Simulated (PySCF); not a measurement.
Positional isomers: silole formyl+trifluoromethyl. Gas-phase values, no solvent. One relaxed conformer stands for each flexible species; it need not be the lowest. Strings in code marks are SMILES.

Level of theory: PBE-D3(BJ)/def2-TZVP // B3LYP-D3(BJ)/def2-SVP in PySCF. All candidates: neutral, multiplicity 1. Excitations are Tamm–Dancoff values on a coarser integration grid. The basis has no diffuse functions, so Rydberg states are missing or too high.

The brightest of the four lowest singlets (TDA) is 4.45 eV. The S1 excitation (TDA) is 2.61 eV and the HOMO–LUMO gap is 2.47 eV.

Question: Name which member has these values.
(A) `O=CC1=CC(C(F)(F)F)=C[SiH2]1` (O–C–C–Si torsion 0°)
(B) `O=CC1=C[Si@@H](C(F)(F)F)C=C1` (O–C–C–C torsion 180°)
(C) `O=CC1=C(C(F)(F)F)C=C[SiH2]1` (O–C–C–Si torsion 0°)
(D) `O=C[Si@@H]1C=CC(C(F)(F)F)=C1` (O–C–Si–C torsion 129°)

Answer: B, `O=CC1=C[Si@@H](C(F)(F)F)C=C1` (O–C–C–C torsion 180°). The others give `O=CC1=CC(C(F)(F)F)=C[SiH2]1` (O–C–C–Si torsion 0°): 4.30 eV, 2.35 eV, 2.25 eV; `O=CC1=C(C(F)(F)F)C=C[SiH2]1` (O–C–C–Si torsion 0°): 4.11 eV, 2.35 eV, 2.22 eV; `O=C[Si@@H]1C=CC(C(F)(F)F)=C1` (O–C–Si–C torsion 129°): 3.02 eV, 3.02 eV, 2.62 eV
